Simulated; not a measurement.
The numbers below are computed, except where a source is named.
The caesium ion Cs2+, 53 electrons, occupied as [Kr] 4d9 5s2 5p6 (not the ground configuration). Code: a radial shooting solver on a logarithmic mesh with Libxc functionals. Model: Dirac Kohn-Sham, LDA (Slater exchange, Perdew-Wang correlation), spin-unpolarised, spherical densities, finite nucleus; open shells fill j = l - 1/2 first; Fermi nuclear charge, rms radius 4.8041 fm.

Normalised radial functions P(r) = r R(r) (large component), r in bohr:

```
   r/bohr * 4p3/2, o 4d3/2, + 5p3/2 (the largest magnitude, 1.34, reaches the edge; | marks zero, & curves that meet)
 0.003046                             &
 0.004128                             &
 0.005549                             &*
 0.007521                             &*
  0.01019                             o&
  0.01381                             o+*
  0.01857                             o+  *
  0.02517                             |o+   *
  0.03411                             |o +    *
  0.04623                             | o +     *
  0.06216                             |   &     *
  0.08424                             |  +   o*
   0.1142                             +*         o
   0.1547                    *     +  |            o
    0.208              *        +     |            o
   0.2819                 *       +   |     o
   0.3821                       o     | + *
   0.5178          o                  |       +            *
   0.6962    o                        |      +                   *
   0.9436        o                  + |                   *
    1.279                +o           |        *
    1.733            +            o   | *
     2.33                +           o*
    3.158                      +      &
     4.28                           + &
      5.8                             &
    7.798                             &
    10.57                             &
```

4p3/2: eigenvalue -181.30 eV, 2 radial nodes at r = 0.117, 0.359 bohr, <r> = 0.743 bohr, 90 % of the charge inside 1.08 bohr. 4d3/2: eigenvalue -100.04 eV, 1 radial node at r = 0.331 bohr, <r> = 0.817 bohr, 90 % of the charge inside 1.23 bohr. 5p3/2: eigenvalue -29.997 eV, 3 radial nodes at r = 0.116, 0.346, 0.889 bohr, <r> = 1.95 bohr, 90 % of the charge inside 2.84 bohr.

The calculation behind this took 0.17 s of wall time on one thread of Arm Neoverse N1. The host was shared with other jobs.
